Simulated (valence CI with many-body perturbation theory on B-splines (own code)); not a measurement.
## Sensitivity of CI+MBPT for Th XX

Computed by relativistic CI+MBPT: three valence electrons over a frozen Dirac-Fock core [Xe] 4f14, a basis of 6 s, 6 p, 5 d, 5 f, 1 g functions for each j, with the one-electron correlation potential Σ1 (screened to all orders), the two-electron term Σ2, the three-electron term Σ3, Breit, model QED; selected single and double excitations, second order for the rest, scaled by the run's own slope (own B-spline code, finite nucleus).

No measured levels were compared; by estimate terms of the open shell hold to 2 to 4 % of their energy, and close levels can change places. Only levels of the ground parity were solved; by the run's estimate the other parity begins above the list, which can be wrong where configurations are misplaced.

The reference run has the lowest level (5d3/2^3) J=3/2 and an ionisation energy of 452.640 eV. Its largest variational space holds 2452 state functions.

Levels are named by their leading jj configuration (3d3/2^4 stands for four electrons in 3d with j = 3/2), which in mixed levels can hold well under half, so a name can repeat and another be missing. Letters in brackets count levels of one name in rising energy.

Changed runs:
A. screening of Σ1 on → off
B. averaging of valence orbitals over low configurations on → off
C. core polarisation of operators on → off
D. highest l in the core sums 6 → 1 (bad on purpose)

Excitation energies of the reference run in cm⁻¹, and shifts in cm⁻¹:

| Level | Reference | A | B | C | D |
| --- | --- | --- | --- | --- | --- |
| (5d3/2^2 5d5/2) J=5/2 [a] | 56560 | +342 | +22 | 0 | -10 |
| (5d3/2^2 5d5/2) J=3/2 | 67081 | +325 | +7.8 | 0 | -401 |
| (5d3/2^2 5d5/2) J=7/2 | 72903 | +358 | +15 | 0 | +948 |
| (5d3/2^2 5d5/2) J=9/2 | 74947 | +343 | +16 | 0 | +2138 |
| (5d3/2^2 5d5/2) J=1/2 | 75326 | +334 | +2.1 | 0 | -611 |
| (5d3/2^2 5d5/2) J=5/2 [b] | 108564 | +382 | -15 | 0 | -855 |
| (5d3/2 5d5/2^2) J=7/2 [a] | 129408 | +670 | +23 | 0 | -427 |
| (5d3/2 5d5/2^2) J=9/2 | 136342 | +689 | +26 | 0 | +574 |
| (5d3/2 5d5/2^2) J=3/2 [a] | 143719 | +675 | +7.0 | 0 | -2636 |
| (5d3/2 5d5/2^2) J=1/2 | 148159 | +679 | -1.9 | 0 | -2451 |
| (5d3/2 5d5/2^2) J=5/2 [a] | 152585 | +644 | +2.3 | 0 | -254 |
| (5d3/2 5d5/2^2) J=11/2 | 152697 | +687 | +21 | 0 | +2564 |
| Ionisation energy (eV) | 452.640 | +0.303 | +0.0044 | 0 | -1.758 |

No effect on these energies: C.

Time and hardware: 5 timed runs behind this took 18 to 52 s of wall time each (median 50 s), on one thread of Arm Neoverse V2. The hosts were shared, so the times are rough.
